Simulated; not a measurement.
B3LYP has the VWN-RPA correlation part, as in Gaussian. 

Z-matrix (Å, degrees):
```
Si
O 1 1.6723
O 1 1.6748 2 105.84
Si 2 1.6768 1 117.07 3 55.42
O 4 1.6764 2 105.36 1 -55.33
Si 5 1.6758 4 117.28 2 55.54
O 6 1.6771 5 105.44 4 55.45
Si 7 1.6761 6 117.14 5 -55.40
O 8 1.6758 7 105.49 6 55.41
O 1 1.6772 2 105.62 4 -55.94
H 4 1.4633 5 113.41 6 -179.91
H 6 1.4635 5 113.41 4 -180.00
H 8 1.4637 9 113.38 4 179.98
C 1 1.8562 2 114.77 4 -178.79
H 14 1.1005 1 108.77 2 87.06
H 14 1.1011 15 107.58 1 -116.12
C 14 1.5106 15 108.64 16 -117.12
F 17 1.3416 14 111.68 15 -54.70
F 17 1.3445 18 107.32 14 -122.40
F 17 1.3470 18 107.59 19 -115.07
```
Charge 0, multiplicity 1.

What total energy, LUMO and HOMO does B3LYP-D3(BJ)/def2-SVP give?


- total energy = -1987.7609 Ha
- LUMO = 0.57 eV
- HOMO = -9.08 eV
